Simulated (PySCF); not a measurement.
A side-by-side comparison of computed properties.

First species: C5H12OSi.
Numbering: `[CH2:1]=[CH:2][CH2:3][C@@H:4]([CH3:5])[O:6][SiH3:7]` (hydrogens: H8, H9 on C1; H10 on C2; H11, H12 on C3; H13 on C4; H14, H15, H16 on C5; H17, H18, H19 on Si7)

Second species: C6H7FO2.
Numbering: `[CH3:1][O:2][C:3]1=[C:4]([F:5])[CH2:6][CH2:7][C:8]1=[O:9]` (hydrogens: H10, H11, H12 on C1; H13, H14 on C6; H15, H16 on C7)

Levels: PBE0/def2-SVPD for dipole moment, HOMO energy, LUMO energy, HOMO–LUMO gap, static isotropic polarisability and electronic spatial extent ⟨r²⟩ about the centre of nuclear charge; TDDFT PBE0/def2-SVPD for lowest singlet excitation; TDA PBE0/def2-SVPD for lowest triplet excitation (Tamm–Dancoff); GFN2-xTB for rotational constant A and rotational constant C. Geometries: GFN2-xTB. Each species is one conformer at its optimised geometry, gas phase, non-relativistic unless stated. Electronic properties by PySCF.

The conformers computed, where there is a choice (atom-mapped SMILES and torsion angles):
- `[CH2:1]=[CH:2][CH2:3][C@@H:4]([CH3:5])[O:6][SiH3:7]`: C1–C2–C3–C4 -116°, C2–C3–C4–C5 173°, C3–C4–O6–Si7 134°
- `[CH3:1][O:2][C:3]1=[C:4]([F:5])[CH2:6][CH2:7][C:8]1=[O:9]`: C1–O2–C3–C4 0°

Values for the first species:

```
Dipole moment                                                     : 0.99 D
HOMO energy                                                       : -7.41 eV
LUMO energy                                                       : 0.16 eV
HOMO–LUMO gap                                                     : 7.57 eV
Lowest singlet excitation                                         : 6.63 eV
Lowest triplet excitation (Tamm–Dancoff)                          : 4.45 eV
Static isotropic polarisability                                   : 91.2 au
Electronic spatial extent ⟨r²⟩ about the centre of nuclear charge : 1257 bohr²
Rotational constant A                                             : 2.829 GHz
Rotational constant C                                             : 0.973 GHz
```

Estimate the same properties for the second species, and the change in each.

| property | first | second | second less first |
| --- | --- | --- | --- |
| dipole moment | 0.99 D | 3.56 D | +2.57 D |
| HOMO energy | -7.41 eV | -7.07 eV | +0.34 eV |
| LUMO energy | 0.16 eV | -1.19 eV | -1.35 eV |
| HOMO–LUMO gap | 7.57 eV | 5.88 eV | -1.69 eV |
| lowest singlet excitation | 6.63 eV | 4.20 eV | -2.43 eV |
| lowest triplet excitation (Tamm–Dancoff) | 4.45 eV | 3.48 eV | -0.97 eV |
| static isotropic polarisability | 91.2 au | 77.7 au | -13.5 au |
| electronic spatial extent ⟨r²⟩ about the centre of nuclear charge | 1257 bohr² | 1162 bohr² | -95 bohr² |
| rotational constant A | 2.829 GHz | 2.221 GHz | -0.608 GHz |
| rotational constant C | 0.973 GHz | 0.963 GHz | -0.010 GHz |

On the first: In atomic units the dipole is 0.39 e·bohr (1 au = 2.5417 D). The 6 singlets span 6.63 to 7.53 eV, and their oscillator strengths add up to 0.27.

On the second: The vertical singlet–triplet gap S1 − T1 is 0.72 eV (TDDFT singlet less Tamm–Dancoff triplet; S1: HOMO−1→LUMO, weight 0.98; T1: HOMO→LUMO, weight 0.93). The dipole matches unit charges of opposite sign 0.74 Å apart (1 e·Å = 4.8032 D).

Time and hardware: of two timed runs behind this (TDDFT PBE0/def2-SVPD; inputs of 16 to 19 atoms), the shorter took 46 s of wall time and the longer 48 s, on one thread of Arm Neoverse V1 or Arm Neoverse V2. The hosts were shared with other jobs.
